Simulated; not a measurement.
One change: `C[SiH2][GeH2][SH]` becomes `C[SiH2][GeH2][PH2]`.

PBE0-D4/def2-TZVP geometries, multiplicity 1. Each molecule was computed in one conformer, which needn't be the lowest.

Scalar relativity is left out up to krypton.

| property | `C[SiH2][GeH2][SH]` |
| --- | --- |
| HOMO energy (PBE0/def2-TZVPP) / eV | -7.02 |
| HOMO–LUMO gap (PBE/def2-TZVPP) / eV | 4.73 |
| HOMO–LUMO gap (ωB97M-V/def2-TZVPP) / eV | 10.61 |
| LUMO energy (PBE0/def2-TZVPP) / eV | -0.28 |
| LUMO energy (B3LYP/def2-TZVPP) / eV | -0.49 |
| LUMO energy (ωB97M-V/def2-TZVPP) / eV | 1.48 |

Problem. What does the change do to each property? (Estimate.)

Solution. The calculation gave: 
```json
{"property": "HOMO energy (PBE0/def2-TZVPP) / eV", "`C[SiH2][GeH2][PH2]`": "-7.39", "shift": "-0.37"}
{"property": "HOMO–LUMO gap (PBE/def2-TZVPP) / eV", "`C[SiH2][GeH2][PH2]`": "5.40", "shift": "0.67"}
{"property": "HOMO–LUMO gap (ωB97M-V/def2-TZVPP) / eV", "`C[SiH2][GeH2][PH2]`": "11.00", "shift": "0.39"}
{"property": "LUMO energy (PBE0/def2-TZVPP) / eV", "`C[SiH2][GeH2][PH2]`": "-0.11", "shift": "0.17"}
{"property": "LUMO energy (B3LYP/def2-TZVPP) / eV", "`C[SiH2][GeH2][PH2]`": "-0.32", "shift": "0.17"}
{"property": "LUMO energy (ωB97M-V/def2-TZVPP) / eV", "`C[SiH2][GeH2][PH2]`": "1.55", "shift": "0.07"}
```

With PBE0 the HOMO falls by 0.37 eV and the LUMO rises by 0.17 eV, so the gap widens by about 0.54 eV. PBE moves the HOMO by -0.47 eV and ωB97M-V by -0.32 eV.

B3LYP here is the variant with VWN-RPA as its local correlation; programs differ in this.

Positive LUMOs are unbound, so they and the gaps depend on the basis.

Wall-clock times of runs on species here (12 to 13 atoms): PBE0-D4/def2-TZVPP single point (2 runs), 5.5 to 17 s each; wB97M-V/def2-TZVPP single point (2 runs), 18 to 51 s each; PBE0-D4/def2-TZVP relaxation (2 runs), 46 s to 2.7 min each. They ran on 4 threads of AMD EPYC or Arm Neoverse V1. The hosts were shared, and the program was a development build.
